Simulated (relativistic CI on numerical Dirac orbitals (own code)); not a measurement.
Computed by Dirac-Coulomb-Breit CI, KLI orbitals optimised for each configuration, model QED, valence Slater integrals scaled by 0.85, P86 correlation energy added to each configuration (own radial code, finite nucleus).

Configuration list (outside the closed core [Xe] 4f14 5d10 6s2): 5f13 6p6, 5f12 6p6 7s, 5f12 6p6 6d, 5f12 6p6 7p, 5f13 6p5 6d, 5f12 6p6 5g, 5f14 6p5, 5f12 6p6 8s, 5f12 6p6 7d, 5f12 6p6 6f, 5f13 6p5 6f, 5f12 6p6 8p, 5f13 6p5 7s, 5f12 6p6 9s, 5f12 6p6 8d, 5f12 6p6 7f, 5f12 6p6 9p, 5f11 6p6 6d 7p, 5f11 6p6 7s 7p, 5f13 6p5 7p, 5f13 6p5 8s, 5f13 6p5 7d, 5f11 6p6 6f 7s. Double excitations out of closed p, d and f shells are left out; levels of such configurations are missing from the list, as are those of other unlisted configurations, and high levels can miss mixing partners.

Correlation outside the listed configurations is missing or only estimated: errors of thousands of cm⁻¹ between configurations and terms are usual at this charge. Rates and lifetimes follow the computed energies and can be off by large factors. The fine structure of a lone outer electron comes out too small, for d and f at times inverted, and misplaced configurations move strength between like terms.

Outline of the computed level scheme of No IV. Lowest level of each configuration: 5f13 6p6 2F°_7/2 at 0.0000 eV; 5f12 6p6 6d 4F_9/2 at 9.4157 eV; 5f12 6p6 7s 4H_13/2 at 10.3986 eV.

Some strong electric-dipole decays among the lowest 45 levels: 5f12 6p6 6d 2G_9/2 → 5f13 6p6 2F°_7/2 (8.2e+07 s⁻¹); 5f12 6p6 6d 2G_7/2 → 5f13 6p6 2F°_7/2 (7.7e+07 s⁻¹); 5f12 6p6 6d 4H_9/2 → 5f13 6p6 2F°_7/2 (5.1e+07 s⁻¹); 5f12 6p6 6d 2G_9/2 → 5f13 6p6 2F°_7/2 (4.4e+07 s⁻¹); 5f12 6p6 6d 4D_7/2 → 5f13 6p6 2F°_7/2 (4.0e+07 s⁻¹); 5f12 6p6 6d 2F_7/2 → 5f13 6p6 2F°_7/2 (3.3e+07 s⁻¹); 5f12 6p6 6d 4D_5/2 → 5f13 6p6 2F°_7/2 (2.7e+07 s⁻¹); 5f12 6p6 6d 2F_5/2 → 5f13 6p6 2F°_7/2 (2.0e+07 s⁻¹).

Rates of lines that live on the mixing of spin multiplicities can be off by large factors.

LS names give the leading component of a level, which can be under half, so a name can repeat, a term be missing and a line seem to break the LS rules.

Timing: the run behind this took 9.6 s (wall time) on one thread of Arm Neoverse V1. The host was shared with other jobs, which can slow a run.
